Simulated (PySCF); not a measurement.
Isomers of C7H10O2, one GFN2-xTB conformer each. Single-point energies are computed at PBE0/pcSseg-1 (PySCF, gas phase, no added dispersion term), electronic only.

Question: Rank them by PBE0/pcSseg-1 energy, lowest first (kJ/mol).
A. `[CH2:1]=[C:2]([CH3:3])[C@@H:4]1[CH2:5][C@H:6]1[C:7](=[O:8])[OH:9]` with C1–C2–C4–C5 32°, C5–C6–C7–O8 31°, C6–C7–O9–H 180°
B. `[CH3:1][C:2]([CH3:3])([CH3:4])[C:5]#[C:6][C:7](=[O:8])[OH:9]` with C6–C7–O9–H 180°
C. `[C@H]1(C[C@@]2(C1)C(OC2)=O)C`
D. `[CH2:1]=[CH:2][C@H:3]1[O:4][CH2:5][C:6]12[CH2:7][O:8][CH2:9]2` with C1–C2–C3–O4 148°
E. `[CH3:1][C:2]1=[CH:3][C@@:4]([CH3:5])([C:6](=[O:7])[OH:8])[CH2:9]1` with C3–C4–C6–O7 92°, C4–C6–O8–H 177°
F. `[CH2:1]=[C:2]([CH2:3][CH3:4])[C@H:5]1[CH2:6][O:7][C:8]1=[O:9]` with C1–C2–C3–C4 -102°, C1–C2–C5–C6 77°
G. `[CH2:1]=[CH:2][C@@H:3]1[CH2:4][CH2:5][O:6][C:7](=[O:8])[CH2:9]1` with C1–C2–C3–C4 -123°, C2–C3–C4–C5 176°, C3–C4–C5–O6 54°, C4–C5–O6–C7 -27°, C5–O6–C7–O8 -174°
H. `[O:1]=[C:2]1[CH2:3][O:4][C@@H:5]1[CH:6]1[CH2:7][CH2:8][CH2:9]1` with O4–C5–C6–C7 65°, O1–C2–C3–O4 -178°, C2–C3–O4–C5 0°, C3–O4–C5–C6 119°, C5–C6–C7–C8 -135°

Answer: G (0.0), A (18.4), E (19.9), C (40.2), F (57.0), B (79.9), H (144.7), D (256.1).

As drawn, the lowest has a C=O bond and a C(=O)–O unit, which the highest lacks; the highest has a four-membered ring and a quaternary carbon, which the lowest lacks. Neighbours about 10 kJ/mol apart or less (C=C(C)[C@@H]1C[C@H]1C(=O)O and CC1=C[C@@](C)(C(=O)O)C1) can change places with a better method, another conformer or zero-point energy. GFN2-xTB itself gives, in the same order: 3.7, 44.7, 40.4, 0.0, 60.4, 86.1, 95.9, 177.3. GFN2-xTB puts C[C@H]1C[C@]2(COC2=O)C1 lowest instead; measured from each level's own lowest isomer, the values differ by up to 78.8 kJ/mol (C=C[C@H]1OCC12COC2: 177.3 against 256.1).

Question: Which frontier levels, dipoles and rotational constants go with these structures?

Answer: 
```csv
SMILES,"HOMO (eV, PBE0/pcSseg-1)",LUMO (eV),dipole (D),"A, B, C (MHz)"
C=C[C@@H]1CCOC(=O)C1,-7.55,0.01,4.82,"3118, 1107, 870.9"
C=C(C)[C@@H]1C[C@H]1C(=O)O,-7.02,-0.25,1.19,"3201, 886.7, 861.5"
CC1=C[C@@](C)(C(=O)O)C1,-6.98,0.00,1.56,"2915, 1165, 1031"
C[C@H]1C[C@]2(COC2=O)C1,-7.88,0.16,4.37,"2989, 1354, 1108"
C=C(CC)[C@H]1COC1=O,-7.59,-0.29,3.78,"2269, 1446, 1168"
CC(C)(C)C#CC(=O)O,-7.84,-1.03,2.63,"3320, 727.5, 686.5"
O=C1CO[C@@H]1C1CCC1,-7.49,-0.98,1.14,"3331, 1131, 1036"
C=C[C@H]1OCC12COC2,-7.32,-0.21,0.19,"2327, 1486, 1082"
```

Timing: 8 timed runs behind this (PBE0/pcSseg-1 NMR shielding; inputs of 19 atoms) took 31 to 47 s of wall time each (median 38 s), on one thread of Arm Neoverse V1 or Arm Neoverse V2 (where recorded). Some hosts were shared, so the times are rough.
